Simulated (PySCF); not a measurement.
Nonlinear optical response: SMILES C[C@H]1CN=C(C(F)F)C1=O, C6H7F2NO

Geometry:
```
atom   x (Å)   y (Å)   z (Å)
  C1  -2.204   0.571  -0.373
  C2  -1.033   0.245   0.552
  C3  -0.651  -1.245   0.599
  N4   0.728  -1.361   0.230
  C5   1.221  -0.228  -0.047
  C6   2.646   0.006  -0.462
  F7   3.465  -0.044   0.617
  F8   3.082  -0.937  -1.325
  C9   0.246   0.905   0.074
 O10   0.450   2.062  -0.179
 H11  -3.124   0.139   0.013
 H12  -2.021   0.177  -1.370
 H13  -2.325   1.649  -0.445
 H14  -1.253   0.624   1.555
 H15  -1.231  -1.850  -0.103
 H16  -0.767  -1.696   1.587
 H17   2.765   0.996  -0.933
```

Computed, not measured: quadratic response wB97X-D/def2-SVPD first hyperpolarisability, Taylor convention, gas phase (PySCF). Geometry: GFN2-xTB.

Problem. What is the first hyperpolarisability, and how does it disperse?

Solution. In au, Taylor convention; the vector part is βᵢ = ⅓ Σⱼ (βᵢⱼⱼ + βⱼᵢⱼ + βⱼⱼᵢ); β∥ is 3/5 of the vector part along the dipole, the dipole points from − to +:
| process | λ (nm) | β vector norm | β∥ | β HRS | depolarisation ratio |
| --- | --- | --- | --- | --- | --- |
| static β(0;0,0) | ∞ | 93.1 | -33.5 | 41.2 | 4.11 |
| second harmonic β(−2ω;ω,ω) | 1907 | 95.7 | -32.6 | 42.5 | 4.05 |
| Pockels β(−ω;ω,0) | 1907 | 93.9 | -33.2 | – | – |
| second harmonic β(−2ω;ω,ω) | 1064 | 102.9 | -29.7 | 46.0 | 3.94 |
| Pockels β(−ω;ω,0) | 1064 | 95.9 | -32.5 | – | – |

Problem. Which lowest excitations, dipole and polarisabilities go with it?

Solution. S1 3.32 eV (f = 0.001); S2 4.85 eV (f = 0.001); S3 6.32 eV (f = 0.061); dipole 3.91 D; isotropic α 78.2 au static, 78.4 au at 1907 nm, 78.8 au at 1064 nm, 78.9 au at 953.5 nm, 80.7 au at 532 nm.

Timing: the PySCF run behind this (17 atoms in its input) took 66 s of wall time on one thread of Arm Neoverse V2, with a peak memory of 1.1 GiB. The host was shared with other jobs, which can slow a run.
